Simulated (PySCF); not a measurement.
**Ions at one geometry of [Hf(CO3)]2+**

PySCF 2.14.0, RKS PBE0, Hf def2-SVP with ECP60, O def2-SVP, C def2-SVP; non-relativistic Hamiltonian with scalar-relativistic core potentials where named; density fitting; no spin-orbit coupling; singlets restricted, open shells unrestricted. The geometry is relaxed for charge +2, singlet, vacuum:

```xyz
5

Hf   -0.0280    0.0000   -0.7091
O     0.5872    0.0000    1.3046
O    -1.6999    0.0000   -0.5085
C     0.6462    0.0000    2.5091
O     0.7203    0.0000    3.6319
```

Energies count from the relaxed state; an electron taken off or put on is at rest in vacuum. Charges and spins are Mulliken's.

```csv
state,energy (eV),spin squared,charge on Hf1 (e),spin on Hf1 (e),dipole about the centre of mass (D)
"charge +2, singlet, vacuum",0.00,0.00,1.74,0.00,4.71
"charge +1, doublet, vacuum",-12.68,0.75,0.96,1.08,5.29
```

Problem. What does the state charge +3, doublet, vacuum give?

Solution. energy (eV) 23.31, spin squared 0.77, charge on Hf1 (e) 2.14, spin on Hf1 (e) -0.03, dipole about the centre of mass (D) 3.97.

With an electron taken off (doublet) the charges change, summed by element, by Hf +0.41 e, O +0.52 e, C +0.07 e. The vertical ionisation energy is 23.31 eV, against −ε(HOMO) = 20.95 eV of the relaxed state. The level lies 2.4 eV too high, as is usual for semilocal functionals and global hybrids, which keep a self-interaction error.

With an electron put on (doublet) the charges change, summed by element, by Hf -0.78 e, O -0.18 e, C -0.04 e. The vertical electron affinity is 12.68 eV, against −ε(LUMO) = 14.69 eV of the relaxed state.

Open shells may have lower solutions than those found.

On relaxing from the template, bonds within or between ligands changed, so the formula names the start rather than the bonding at the end.

Cost: 4 timed runs behind this (inputs of 5 atoms) took 1.1 to 39 s of wall time each, on 2 threads of Intel Xeon 6975P-C (Granite Rapids). The hosts were shared with other jobs, which can slow a run.
